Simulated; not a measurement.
All-electron atom: Cf I in [Rn] 5f10 7s2.

Method: scalar-relativistic Kohn-Sham, r2SCAN, spin-polarised, spherical densities, finite nucleus; open shells are filled with parallel spins first (spin-orbit coupling, left out, can overturn this in heavy ions); meta-GGA in the generalised Kohn-Sham scheme; Fermi nuclear charge, rms radius 5.84 fm (estimated from 0.836 A^(1/3) + 0.57 fm); computed with a radial shooting solver on a logarithmic mesh with Libxc functionals.

Energy parts (hartree):
part                       energy
total                 -32916.9507
kinetic                39793.1572
electron-nucleus      -84325.2519
Hartree                12145.3233
exchange-correlation    -530.1793

Orbitals (lengths in bohr, moments of r in powers of bohr; r(90%) holds 90 % of the orbital's charge):
[
 {"orbital": "1s down", "occ.": "1", "eigenvalue (hartree)": "-4984.393", "<r^2>": "0.0002180", "r(90%)": "0.0231", "<1/r>": "138.0"},
 {"orbital": "1s up", "occ.": "1", "eigenvalue (hartree)": "-4984.393", "<r^2>": "0.0002180", "r(90%)": "0.0231", "<1/r>": "138.0"},
 {"orbital": "2s down", "occ.": "1", "eigenvalue (hartree)": "-956.6997", "<r^2>": "0.003226", "r(90%)": "0.0815", "<1/r>": "32.60"},
 {"orbital": "2s up", "occ.": "1", "eigenvalue (hartree)": "-956.6996", "<r^2>": "0.003226", "r(90%)": "0.0815", "<1/r>": "32.60"},
 {"orbital": "2p up", "occ.": "3", "eigenvalue (hartree)": "-775.9936", "<r^2>": "0.002992", "r(90%)": "0.0809", "<1/r>": "26.21"},
 {"orbital": "2p down", "occ.": "3", "eigenvalue (hartree)": "-775.9934", "<r^2>": "0.002992", "r(90%)": "0.0809", "<1/r>": "26.21"},
 {"orbital": "3s up", "occ.": "1", "eigenvalue (hartree)": "-246.9659", "<r^2>": "0.02067", "r(90%)": "0.197", "<1/r>": "11.95"},
 {"orbital": "3s down", "occ.": "1", "eigenvalue (hartree)": "-246.9385", "<r^2>": "0.02067", "r(90%)": "0.197", "<1/r>": "11.95"},
 {"orbital": "3p up", "occ.": "3", "eigenvalue (hartree)": "-197.3862", "<r^2>": "0.02277", "r(90%)": "0.210", "<1/r>": "10.17"},
 {"orbital": "3p down", "occ.": "3", "eigenvalue (hartree)": "-197.3572", "<r^2>": "0.02277", "r(90%)": "0.210", "<1/r>": "10.17"},
 {"orbital": "3d up", "occ.": "5", "eigenvalue (hartree)": "-158.3361", "<r^2>": "0.01910", "r(90%)": "0.198", "<1/r>": "9.353"},
 {"orbital": "3d down", "occ.": "5", "eigenvalue (hartree)": "-158.3139", "<r^2>": "0.01910", "r(90%)": "0.198", "<1/r>": "9.353"},
 {"orbital": "4s up", "occ.": "1", "eigenvalue (hartree)": "-65.49635", "<r^2>": "0.09406", "r(90%)": "0.412", "<1/r>": "5.229"},
 {"orbital": "4s down", "occ.": "1", "eigenvalue (hartree)": "-65.48399", "<r^2>": "0.09409", "r(90%)": "0.413", "<1/r>": "5.228"},
 {"orbital": "4p up", "occ.": "3", "eigenvalue (hartree)": "-49.29330", "<r^2>": "0.1116", "r(90%)": "0.452", "<1/r>": "4.527"},
 {"orbital": "4p down", "occ.": "3", "eigenvalue (hartree)": "-49.28592", "<r^2>": "0.1116", "r(90%)": "0.452", "<1/r>": "4.526"},
 {"orbital": "4d up", "occ.": "5", "eigenvalue (hartree)": "-34.34713", "<r^2>": "0.1210", "r(90%)": "0.479", "<1/r>": "4.083"},
 {"orbital": "4d down", "occ.": "5", "eigenvalue (hartree)": "-34.33755", "<r^2>": "0.1210", "r(90%)": "0.479", "<1/r>": "4.082"},
 {"orbital": "4f up", "occ.": "7", "eigenvalue (hartree)": "-19.06940", "<r^2>": "0.1160", "r(90%)": "0.485", "<1/r>": "3.740"},
 {"orbital": "4f down", "occ.": "7", "eigenvalue (hartree)": "-19.04741", "<r^2>": "0.1159", "r(90%)": "0.485", "<1/r>": "3.740"},
 {"orbital": "5s up", "occ.": "1", "eigenvalue (hartree)": "-14.97083", "<r^2>": "0.3916", "r(90%)": "0.834", "<1/r>": "2.390"},
 {"orbital": "5s down", "occ.": "1", "eigenvalue (hartree)": "-14.89679", "<r^2>": "0.3898", "r(90%)": "0.832", "<1/r>": "2.398"},
 {"orbital": "5p up", "occ.": "3", "eigenvalue (hartree)": "-9.85572", "<r^2>": "0.5019", "r(90%)": "0.950", "<1/r>": "2.043"},
 {"orbital": "5p down", "occ.": "3", "eigenvalue (hartree)": "-9.75272", "<r^2>": "0.4996", "r(90%)": "0.947", "<1/r>": "2.051"},
 {"orbital": "5d up", "occ.": "5", "eigenvalue (hartree)": "-4.79540", "<r^2>": "0.6811", "r(90%)": "1.12", "<1/r>": "1.716"},
 {"orbital": "5d down", "occ.": "5", "eigenvalue (hartree)": "-4.67236", "<r^2>": "0.6793", "r(90%)": "1.12", "<1/r>": "1.721"},
 {"orbital": "6s up", "occ.": "1", "eigenvalue (hartree)": "-2.15430", "<r^2>": "1.900", "r(90%)": "1.86", "<1/r>": "1.019"},
 {"orbital": "6s down", "occ.": "1", "eigenvalue (hartree)": "-2.05925", "<r^2>": "1.940", "r(90%)": "1.88", "<1/r>": "1.006"},
 {"orbital": "6p up", "occ.": "3", "eigenvalue (hartree)": "-0.94816", "<r^2>": "3.057", "r(90%)": "2.39", "<1/r>": "0.7868"},
 {"orbital": "6p down", "occ.": "3", "eigenvalue (hartree)": "-0.88783", "<r^2>": "3.167", "r(90%)": "2.44", "<1/r>": "0.7715"},
 {"orbital": "5f up", "occ.": "7", "eigenvalue (hartree)": "-0.20002", "<r^2>": "1.733", "r(90%)": "1.90", "<1/r>": "1.147"},
 {"orbital": "7s up", "occ.": "1", "eigenvalue (hartree)": "-0.15229", "<r^2>": "17.67", "r(90%)": "5.83", "<1/r>": "0.3150"},
 {"orbital": "7s down", "occ.": "1", "eigenvalue (hartree)": "-0.14523", "<r^2>": "18.81", "r(90%)": "6.03", "<1/r>": "0.3052"},
 {"orbital": "5f down", "occ.": "3", "eigenvalue (hartree)": "-0.08930", "<r^2>": "1.982", "r(90%)": "2.04", "<1/r>": "1.117"}
]

The highest occupied level is 5f down at -2.430 eV. Spin moment in Bohr magnetons: 4. The electron density at the nucleus is 1.149e+07 e/bohr^3 (large components only).

The calculation behind this needed 0.49 s (wall time) on one thread (processor not recorded).
